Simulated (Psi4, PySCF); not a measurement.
H2BClF2O, singlet, geometry from GFN2-xTB. Base run: BHANDHLYP/6-31G, TDA in PySCF.

Input for PySCF:
```python
from pyscf import gto, scf, dft, tdscf

mol = gto.Mole()
mol.atom = '''
    B     0.234738    0.040796    0.240103
    F     1.506466   -0.354901    0.075529
    F    -0.060243    0.360639    1.508592
    Cl   -0.517718    0.968009   -1.048636
    O    -0.575051   -1.591914    0.167616
    H    -0.917720   -1.751625    1.058440
    H     0.129635   -2.224844   -0.030163
'''
mol.basis = '6-31g'
mol.charge = 0
mol.spin = 0
mol.verbose = 4
mol.build()

mf = dft.RKS(mol)
mf.xc = 'bhandhlyp'
mf.kernel()
td = mf.TDA()
td.nstates = 5
td.kernel()
td.analyze()
```

Programs used: Psi4, PySCF; a row that names a program was run with it.

Variants of this job, named by their change:

```json
[
 {"change": "base", "first excitation (eV)": "9.21", "oscillator strength of the first": "0.002", "second (eV)": "9.25"},
 {"change": "response = full linear response", "first excitation (eV)": "9.21", "oscillator strength of the first": "0.002", "second (eV)": "9.24"},
 {"change": "nstates = 2", "first excitation (eV)": "9.21", "oscillator strength of the first": "0.002", "second (eV)": "9.25"},
 {"change": "conv_tol = 1e-3", "first excitation (eV)": "9.21", "oscillator strength of the first": "0.002", "second (eV)": "9.25"},
 {"change": "functional = wb97x", "first excitation (eV)": "9.70", "oscillator strength of the first": "0.001", "second (eV)": "9.77"},
 {"change": "functional = m062x", "first excitation (eV)": "9.02", "oscillator strength of the first": "0.002", "second (eV)": "9.07"},
 {"change": "functional = pbe0", "first excitation (eV)": "8.08", "oscillator strength of the first": "0.001", "second (eV)": "8.20"},
 {"change": "functional = pbe", "first excitation (eV)": "6.51", "oscillator strength of the first": "0.000", "second (eV)": "6.69"},
 {"change": "code = psi4", "first excitation (eV)": "9.21", "oscillator strength of the first": "0.002", "second (eV)": "9.25"},
 {"change": "guess vectors = 13 for 5 states", "first excitation (eV)": "9.21", "oscillator strength of the first": "0.002", "second (eV)": "9.25"},
 {"change": "nstates = 10", "first excitation (eV)": "9.21", "oscillator strength of the first": "0.002", "second (eV)": "9.25"}
]
```

An iterative solver can miss low states, so a row lists the states that it found.
